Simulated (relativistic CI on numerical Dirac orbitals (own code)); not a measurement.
# Es LVIII: q coefficients and field-shift factors

Method of calculation: Dirac-Coulomb-Breit CI, KLI orbitals optimised for each configuration, derivatives by finite differences, unscaled Slater integrals, QED left out (own radial code, finite nucleus).

Configuration list (outside the closed core [Ar] 3d10): 4s²4p⁶4d⁶, 4s²4p⁶4d⁵4f, 4s²4p⁴4d⁸, 4s4p⁶4d⁷, 4p⁶4d⁸, 4s²4p⁶4d⁵5s, 4s²4p⁶4d⁴5s², 4s4p⁶4d⁶5s. Levels of other configurations are missing.

With x = (α/α₀)² − 1 an excitation energy changes as ω = ω₀ + qx; K = 2q/ω₀ is the relative enhancement. Terms are leading LS components, so labels can repeat. The field-shift factor is F = δν/δ⟨r²⟩ for the transition from the lowest level.

Lowest level 4s²4p⁶4d⁶ ³F4.

| Level | ω₀ (cm⁻¹) | q (cm⁻¹) | F (GHz/fm²) |
| --- | --- | --- | --- |
| 4s²4p⁶4d⁶ ³P2 | 36005 | 4738 | -3.33 |
| 4s²4p⁶4d⁶ ³P0 | 129338 | 16880 | 3.18 |
| 4s²4p⁶4d⁶ ⁵D3 | 629993 | 697100 | 79.3 |
| 4s²4p⁶4d⁶ ⁵D4 | 634831 | 690000 | 80.3 |
| 4s²4p⁶4d⁶ ⁵D1 | 651895 | 698800 | 79.2 |
| 4s²4p⁶4d⁶ ³G5 | 678456 | 687700 | 81.1 |
| 4s²4p⁶4d⁶ ³H6 | 682440 | 685300 | 82.7 |
| 4s²4p⁶4d⁶ ³F2 | 706932 | 694100 | 76.1 |
| 4s²4p⁶4d⁶ ³D3 | 717270 | 693800 | 80.2 |
| 4s²4p⁶4d⁶ ³P0 | 754654 | 691500 | 79.1 |
| 4s²4p⁶4d⁶ ³P1 | 783788 | 700700 | 80.5 |
| 4s²4p⁶4d⁶ ¹G4 | 787726 | 696600 | 83.2 |
| 4s²4p⁶4d⁶ ¹D2 | 791437 | 704600 | 81.7 |

At this charge energies of transitions that change n are usually good to better than 1 %, and those within a shell (Δn = 0) to a few per cent.

Q: Which transition from the lowest level has the largest |K|?

A: 4s²4p⁶4d⁶ ⁵D3 at 629993 cm⁻¹, K = 2.21.
